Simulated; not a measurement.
Basis sets compared for MnCl naphthalocyanine (C₄₈H₂₄ClMnN₈). The state is a quintet with charge 0. Geometry PBE-D4/def2-SVP. The program on 11 threads of AMD EPYC 7R13 on a shared host and a whole NVIDIA H100 80GB HBM3; times are rough, and most runs start from earlier orbitals.

Cartesian coordinates in Å:
```
C -0.491 2.817 8.602
C 0.864 2.395 8.699
C 1.505 1.841 7.602
C 0.827 1.680 6.356
C 1.479 1.115 5.224
C 0.767 0.995 4.041
C -0.593 1.418 3.944
C -1.261 1.967 5.026
C -0.559 2.111 6.257
C -1.183 2.676 7.409
C -1.012 1.144 2.575
N -2.229 1.408 2.125
C -2.619 1.147 0.887
N -1.873 0.585 -0.136
C -2.668 0.488 -1.265
N -2.335 0.005 -2.452
C -1.135 -0.483 -2.727
N -0.043 -0.574 -1.881
C 1.009 -1.150 -2.572
N 2.226 -1.414 -2.123
C 2.616 -1.155 -0.884
N 1.875 -0.580 0.135
C 2.666 -0.495 1.267
N 2.333 -0.009 2.453
C 1.133 0.477 2.729
N 0.044 0.580 1.879
C 3.983 -1.045 0.974
C 5.121 -1.195 1.752
C 6.277 -1.778 1.160
C 7.484 -1.955 1.901
C 8.606 -2.520 1.317
C 8.574 -2.938 -0.043
C 7.421 -2.783 -0.795
C 6.244 -2.205 -0.230
C 5.056 -2.040 -0.997
C 3.951 -1.464 -0.389
C 0.581 -1.453 -3.932
C 1.241 -2.028 -5.007
C 0.533 -2.189 -6.232
C 1.153 -2.768 -7.380
C 0.458 -2.919 -8.569
C -0.897 -2.497 -8.667
C -1.534 -1.931 -7.574
C -0.853 -1.757 -6.332
C -1.499 -1.175 -5.206
C -0.778 -1.030 -4.031
C -3.996 1.007 -0.963
C -5.142 1.132 -1.732
C -6.305 1.696 -1.134
C -7.516 1.860 -1.871
C -8.642 2.413 -1.283
C -8.611 2.830 0.077
C -7.454 2.686 0.825
C -6.272 2.122 0.256
C -5.078 1.974 1.018
C -3.965 1.425 0.402
H -0.989 3.256 9.479
H 1.404 2.512 9.651
H 2.554 1.514 7.675
H 2.527 0.786 5.285
H -2.309 2.290 4.937
H -2.231 3.002 7.331
H 5.132 -0.867 2.802
H 7.506 -1.630 2.953
H 9.528 -2.647 1.904
H 9.472 -3.385 -0.496
H 7.394 -3.106 -1.847
H 5.017 -2.357 -2.050
H 2.289 -2.350 -4.916
H 2.202 -3.093 -7.301
H 0.954 -3.366 -9.444
H -1.439 -2.621 -9.617
H -2.582 -1.602 -7.648
H -2.546 -0.843 -5.268
H -5.153 0.807 -2.783
H -7.537 1.538 -2.924
H -9.567 2.533 -1.868
H -9.511 3.268 0.533
H -7.427 3.008 1.878
H -5.040 2.292 2.070
Mn 0.087 0.263 -0.083
Cl 0.779 2.333 -0.735
```

Single mean-field runs in def2-SVP, def2-TZVP are fitted with def2-universal-jkfit.

Binding counts from free atoms (C triplet, N quartet, H doublet, Mn sextet, Cl doublet) in the same basis, without a counterpoise term.

```
           level  functions  energy (Eh)  HOMO (eV)  LUMO (eV)  binding per atom (eV)  wall time
 PBE-D4/def2-SVP        953   -3888.1966      -4.61      -3.79                   6.00       12 s
PBE0-D4/def2-SVP        953   -3888.3333      -5.08      -3.25                   5.82       23 s
```

**Question.** Estimate the rows for PBE-D4/def2-TZVP, PBE0-D4/def2-TZVP.

**Answer.** 
```
            level  functions  energy (Eh)  HOMO (eV)  LUMO (eV)  binding per atom (eV)  wall time
 PBE-D4/def2-TZVP       1962   -3890.8802      -4.65      -3.85                   5.89       19 s
PBE0-D4/def2-TZVP       1962   -3891.0010      -5.04      -3.27                   5.71       38 s
```
